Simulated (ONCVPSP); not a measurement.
# B: ONCV pseudisation with PBE, scalar-relativistic reference atom.

- Element: boron
- Generator: ONCVPSP 4.0.1
- Type: optimised norm-conserving Vanderbilt (ONCV)
- Functional: PBE
- Relativity: scalar-relativistic
- Frozen core: [He]
- Valence charge: 3
- Reference configuration: 2s2 2p1
- Partial waves: 2s: rc 1.00 bohr, ncon 3, nbas 8, qcut 6.7 1/bohr, 2 projectors, debl 3 Ha; 2p: rc 3.55 bohr, ncon 3, nbas 6, qcut 3.7 1/bohr, 2 projectors, debl 2.5 Ha; d scattering state at 0.1 Ha: rc 2.95 bohr, ncon 3, nbas 6, qcut 3 1/bohr, 2 projectors, debl 3.1 Ha
- Local potential: polynomial inside 0.90 bohr (lpopt 1, dvloc0 -1 Ha)
- Core correction: Teter function, fcfact 2, rcfact 1.15

All-electron outer shells of the reference configuration (PBE, scalar-relativistic, ld1.x):

```
shell  level (eV)  outermost node (bohr)  outermost maximum (bohr)
   1s     -180.59                      –                      0.21
   2s       -9.44                   0.46                      1.52
   2p       -3.61                      –                      1.57
```

Problem. Estimate the cutoffs (Ha) at which the residual kinetic energy of the hardest occupied pseudo-wave falls to 1 and 0.1 mHa per electron.

Solution. 12 Ha and 45 Ha.

Problem. Does the potential have ghost states?

Solution. Ghosts flagged at negative energy: p at -14.3 eV; GHOST(+) flagged for s at 229.2 eV. A true bound ghost makes a file unfit for plane-wave use.

Problem. Which valence shell sets the plane-wave cutoff?

Solution. 2s: 12 Ha for 1 mHa per electron, against 4 Ha for 2p.

Its largest configuration-test error is +204 meV (2s2 2p0). 2 of 4 tests not solved or not reliable.

Cost: the ONCVPSP run behind this took 4.3 s on one thread (processor not recorded).
